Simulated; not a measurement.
Results of a calculation; reference values are marked as such.
Rn II, configuration [Xe] 4f14 5d10 6s1 6p5 7p1 (not the ground configuration). Level of theory: scalar-relativistic Kohn-Sham, PBEsol, spin-unpolarised, spherical densities, point nucleus (a radial shooting solver on a logarithmic mesh with Libxc functionals).

Radial electron density D(r) = 4 pi r^2 rho(r):

r (bohr),D(r) (e/bohr)
0.003552,72.31
0.004202,83.85
0.004931,94.75
0.005833,105.3
0.006845,113.6
0.008097,119.5
0.009502,121.8
0.01124,120.5
0.0133,116.1
0.0156,111.1
0.01846,107.7
0.02166,109.2
0.02562,118.0
0.03007,132.7
0.03557,150.4
0.04174,162.8
0.04938,164.7
0.05841,154.0
0.06854,139.0
0.08108,130.2
0.09515,135.7
0.1126,150.4
0.1321,156.7
0.1563,142.1
0.1834,114.4
0.2169,93.45
0.2566,94.96
0.3011,106.3
0.3562,105.5
0.418,85.33
0.4945,57.55
0.5803,39.83
0.6864,32.80
0.8055,29.67
0.9529,24.06
1.127,16.66
1.323,10.84
1.565,7.250
1.836,5.399
2.172,3.914
2.549,2.533
3.015,1.320
3.539,0.6206
4.186,0.3267
4.952,0.2659
5.811,0.2404
6.874,0.1718
8.067,0.08951
9.542,0.03166
11.2,0.008177
13.25,0.001261
15.54,0.0001312

D(r) has 4 maxima, at r = 0.00973, 0.0467, 0.129, 0.326 bohr, and minima at 0.0192, 0.0824, 0.233 bohr, inside which lie 1.86, 10.91, 30.16 electrons.

Run time: the run behind this took 0.23 s of wall time on one thread of Arm Neoverse N1. The host was shared, so the time is rough.
